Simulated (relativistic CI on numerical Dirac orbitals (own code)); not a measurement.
# Electric-dipole transitions in Hs84+

Computed by Dirac-Coulomb-Breit CI, separate exchange-only KLI orbitals for each configuration, QED by a radiative potential, unscaled Slater integrals (own radial code, finite nucleus).

CI space (outside the closed core [Ne]): 3s2 3p6 3d6, 3s2 3p5 3d7, 3s2 3p4 3d8, 3s 3p6 3d7, 3p6 3d8, 3s 3p5 3d8, 3s2 3p6 3d5 4s, 3s2 3p6 3d5 4p, 3s2 3p4 3d7 4s, 3s2 3p6 3d5 4d, 3s2 3p5 3d6 4s, 3s2 3p6 3d5 4f, 3s2 3p4 3d7 4p, 3s2 3p6 3d4 4s2, 3s2 3p5 3d6 4p, 3s2 3p4 3d7 4d, 3s2 3p6 3d4 4s 4p, 3s 3p5 3d7 4s, 3s2 3p6 3d5 5s, 3s2 3p5 3d5 4s2, 3s 3p6 3d6 4s, 3s2 3p6 3d5 5p, 3s2 3p6 3d5 5f, 3p6 3d7 4s, 3s 3p6 3d6 4p, 3s 3p6 3d5 4s2, 3p6 3d7 4p, 3s2 3p6 3d5 6s, 3p6 3d6 4s2. Levels of other configurations are missing.

| λ vac (Å) | Lower | Upper | A (s⁻¹) | E lower (10³ cm⁻¹) | E upper (10³ cm⁻¹) |
| --- | --- | --- | --- | --- | --- |
| 2.4682 | 3s2 3p6 3d6 3F_4 [1] | 3s2 3p5 3d6 4s 3D°_3 [380] | 1.19e+14 | 0.0 | 40515.7 |
| 2.4729 | 3s2 3p6 3d6 3F_4 [1] | 3s2 3p5 3d6 4s 3F°_4 [377] | 1.03e+14 | 0.0 | 40438.7 |
| 2.4872 | 3s2 3p6 3d6 3F_4 [1] | 3s2 3p5 3d6 4s 3F°_4 [373] | 1.23e+14 | 0.0 | 40205.5 |
| 2.4911 | 3s2 3p6 3d6 3P_2 [2] | 3s2 3p5 3d6 4s 3D°_3 [374] | 1.62e+14 | 121.7 | 40264.7 |
| 2.4914 | 3s2 3p6 3d6 3F_4 [1] | 3s2 3p5 3d6 4s 5F°_5 [370] | 8.04e+13 | 0.0 | 40138.2 |
| 2.4953 | 3s2 3p6 3d6 3F_4 [1] | 3s2 3p5 3d6 4s 3G°_5 [368] | 1.26e+14 | 0.0 | 40076.1 |
| 2.6790 | 3s2 3p6 3d6 3H_6 [6] | 3s2 3p6 3d5 4p 3H°_6 [392] | 7.91e+13 | 3339.9 | 40667.2 |
| 4.2847 | 3s2 3p6 3d6 1I_6 [21] | 3s2 3p5 3d7 3G°_5 [173] | 1.08e+14 | 6726.9 | 30065.6 |
| 4.3110 | 3s2 3p5 3d7 3I°_7 [51] | 3s2 3p4 3d8 3H_6 [217] | 1.55e+14 | 11196.3 | 34392.9 |
| 4.3174 | 3s2 3p6 3d6 3H_6 [6] | 3s2 3p5 3d7 3G°_5 [152] | 1.05e+14 | 3339.9 | 26502.0 |
| 4.3201 | 3s2 3p6 3d6 3G_5 [8] | 3s2 3p5 3d7 3G°_5 [152] | 4.76e+13 | 3354.3 | 26502.0 |
| 4.3264 | 3s2 3p6 3d6 5D_4 [4] | 3s2 3p5 3d7 3F°_4 [151] | 5.23e+13 | 3267.5 | 26381.1 |
| 4.3273 | 3s2 3p6 3d6 1G_4 [12] | 3s2 3p5 3d7 3F°_3 [156] | 1.00e+14 | 3680.7 | 26789.9 |
| 4.3283 | 3s2 3p6 3d6 5D_3 [5] | 3s2 3p5 3d7 3F°_4 [151] | 4.37e+13 | 3277.2 | 26381.1 |
| 4.5371 | 3s2 3p5 3d7 5G°_6 [30] | 3s 3p6 3d7 5F_5 [165] | 1.14e+14 | 7625.9 | 29666.2 |
| 11.906 | 3s2 3p6 3d6 3F_4 [1] | 3s2 3p5 3d7 3D°_3 [39] | 1.07e+13 | 0.0 | 8399.2 |
| 11.934 | 3s2 3p6 3d6 3H_6 [6] | 3s2 3p5 3d7 3G°_5 [69] | 9.61e+12 | 3339.9 | 11719.6 |
| 11.938 | 3s2 3p6 3d6 3G_5 [8] | 3s2 3p5 3d7 3F°_4 [70] | 9.42e+12 | 3354.3 | 11731.0 |
| 12.159 | 3s2 3p6 3d6 3F_4 [1] | 3s2 3p5 3d7 3F°_4 [37] | 8.75e+12 | 0.0 | 8224.1 |
| 12.419 | 3s2 3p6 3d6 3H_6 [6] | 3s2 3p5 3d7 3H°_6 [60] | 5.34e+12 | 3339.9 | 11391.9 |

Terms are leading LS components. Brackets give the number of a level in order of energy, since labels repeat. The list gives strong lines, with weight on those to low levels, without lines whose two gauges differ by over a factor of 2.5, among the lowest 400 of 9726 levels, so that lines to higher ones, which can be the strongest, are missing. Levels whose partners in the same complex of configurations lie outside the list can be far off, and so can their lines. Rates are taken at the computed energies, electric ones in the length gauge.

At this charge energies of transitions that change n are usually good to better than 1 %, and those within a shell (Δn = 0) to a few per cent.

LS names give the leading component of a level, which can be under half, so a name can repeat, a term be missing and a line seem to break the LS rules.

Cost: the calculation behind this needed 18 s (wall time) on one thread (processor not recorded).
